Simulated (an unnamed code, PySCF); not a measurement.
Molecule: NaOH (charge 0, triplet). 
Coordinates optimised at B3LYP-D3(BJ)/def2-TZVP (unnamed code):
```
O
H 1 0.9821
Na 1 2.7442 2 105.32
```
Charge 0, spin multiplicity 3.

Total electronic energies in hartree. Correlated levels leave the core frozen; radicals and triplets are spin-unrestricted; no spin-orbit term is included. Non-relativistic. CBS marks a two-point X^-3 extrapolation of the correlation energy; Hartree-Fock from the larger set.

| level | program | energy (Eh) |
|---|---|---|
| RI-HF/def2-QZVPP | unnamed code | -237.28680 |
| PBE0-D3(BJ)/def2-TZVPD | unnamed code + dftd3 | -237.86806 |
| TPSSh-D4/def2-TZVPD | PySCF + dftd4 | -238.05429 |
| LC-wPBE-D4/def2-TZVPD | unnamed code + dftd4 | -237.93633 |
| B2GP-PLYP/def2-TZVPD | unnamed code | -237.82710 |
| MP2/def2-QZVPP | unnamed code | -237.50586 |
| SCS-MP2/6-31G | unnamed code | -237.29889 |
| CCSD(T)/def2-QZVPPD | unnamed code | -237.52506 |
| CCSD(T)/CBS(def2-TZVPPD,def2-QZVPPD) | unnamed code | -237.5369 |

Totals of different functionals don't rank their quality; only differences between species are comparable.
